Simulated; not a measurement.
The numbers below are computed, except where a source is named.
The mercury ion Hg42+, 38 electrons, occupied as [Kr] 4d2.

Level of theory: Dirac Kohn-Sham, B86b exchange with PBE correlation, spin-unpolarised, spherical densities, point nucleus; open shells fill j = l - 1/2 first (a radial shooting solver on a logarithmic mesh with Libxc functionals).

Energy parts (eV):
total: -504141.79
kinetic: 586841.45
electron-nucleus: -1192865.78
Hartree: 109931.04
exchange-correlation: -8048.51

Orbitals (lengths in bohr, moments of r in powers of bohr; r(max) is where P^2 peaks; r(90%) holds 90 % of the orbital's charge):
| orbital | occ. | eigenvalue (eV) | <r> | r(90%) | <r^2> | r(max) |
|---|---|---|---|---|---|---|
| 1s1/2 | 2 | -85027.38 | 0.01658 | 0.0303 | 0.0003806 | 0.01022 |
| 2s1/2 | 2 | -16682.67 | 0.06919 | 0.108 | 0.005729 | 0.05933 |
| 2p1/2 | 2 | -16085.06 | 0.05690 | 0.0950 | 0.004049 | 0.04361 |
| 2p3/2 | 4 | -14135.61 | 0.06555 | 0.106 | 0.005231 | 0.05110 |
| 3s1/2 | 2 | -5405.076 | 0.1781 | 0.262 | 0.03639 | 0.1661 |
| 3p1/2 | 2 | -5142.057 | 0.1684 | 0.253 | 0.03307 | 0.1549 |
| 3p3/2 | 4 | -4698.529 | 0.1835 | 0.274 | 0.03903 | 0.1697 |
| 3d3/2 | 4 | -4272.917 | 0.1594 | 0.247 | 0.02969 | 0.1319 |
| 3d5/2 | 6 | -4177.217 | 0.1639 | 0.253 | 0.03128 | 0.1359 |
| 4s1/2 | 2 | -2458.806 | 0.3623 | 0.513 | 0.1478 | 0.3561 |
| 4p1/2 | 2 | -2344.440 | 0.3586 | 0.513 | 0.1459 | 0.3513 |
| 4p3/2 | 4 | -2204.396 | 0.3813 | 0.544 | 0.1645 | 0.3753 |
| 4d3/2 | 2 | -2023.380 | 0.3693 | 0.538 | 0.1561 | 0.3584 |
| 4d5/2 | 0 | -1993.565 | 0.3756 | 0.546 | 0.1613 | 0.3650 |
| 5s1/2 | 0 | -1397.300 | 0.6236 | 0.865 | 0.4347 | 0.6416 |
| 5p1/2 | 0 | -1342.841 | 0.6269 | 0.874 | 0.4412 | 0.6454 |
| 5p3/2 | 0 | -1282.787 | 0.6565 | 0.914 | 0.4835 | 0.6786 |

The highest occupied level is 4d3/2 at -2023.4 eV. For comparison, the ionisation energy in NIST's Atomic Spectra Database is 2052 eV (theoretical). In exact Kohn-Sham theory the highest level is minus the ionisation energy, but local and semilocal functionals leave it too shallow, through self-interaction and a potential that decays too fast; potentials with the right tail come closer. The density falls to 0.001 e/bohr^3 at r = 0.98 bohr.

Beside tabulated values, note that spin-unpolarised runs miss the spin-polarisation part of the exchange energy of open shells.

The calculation behind this needed 0.16 s of wall time on one thread (processor not recorded).
